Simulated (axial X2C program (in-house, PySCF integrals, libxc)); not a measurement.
# How long does McH take?

A bond scan computed with an in-house all-electron X2C program for linear molecules (integrals from PySCF). Basis: Mc dyall-cv3z [14s16p11d8f1g], H dyall-v3z [6s2p1d] (cores contracted in-house).

The run was started with this input:
```json
{"zs": [115, 1], "q": 0, "bas": ["dyall-cv3z", "dyall-v3z"], "levels": ["PBE0", "HF", "r2SCAN"], "cc": true, "r0": 1.94, "thr": -1.0, "nmax": 90, "npts": 10, "nst": 2, "ntry": 6}
```
```bash
python so2c.py task.json out
```

Keys: zs atomic numbers; q charge; bas basis sets; levels methods; cc coupled cluster on or off; r0 starting distance in Å; thr threshold in hartree for freezing inner shells (an s shell follows its p shell); nmax most natural virtual spinors; npts points on the curve; nst determinants followed; ntry starts of the search. HF also brings MP2.

Hardware: 1 thread of Intel(R) Xeon(R) Processor @ 2.30GHz, with other jobs on the host.

Wall time of one point of each curve, integrals apart:

```csv
Hamiltonian,level,points,seconds a point
spin-free,PBE0,11,0.69
spin-free,HF,11,0.46
spin-free,"CCSD(T) (6 electrons, 77 virtuals)",6,2.3
spin-free,r2SCAN,11,0.8
2c,PBE0,11,0.52
2c,HF,11,0.36
2c,"CCSD(T) (6 electrons, 82 virtuals)",7,1.8
2c,r2SCAN,11,0.55
```

The rest:

Search with its distance optimisation 37 s, atoms 14 s, whole task 120 s. Coupled cluster runs on the points near the minimum only. The program drops outer points, and coupled cluster, when its time limit (not in the input) nears; MP2, further determinants and curves that did not converge are not in the table.
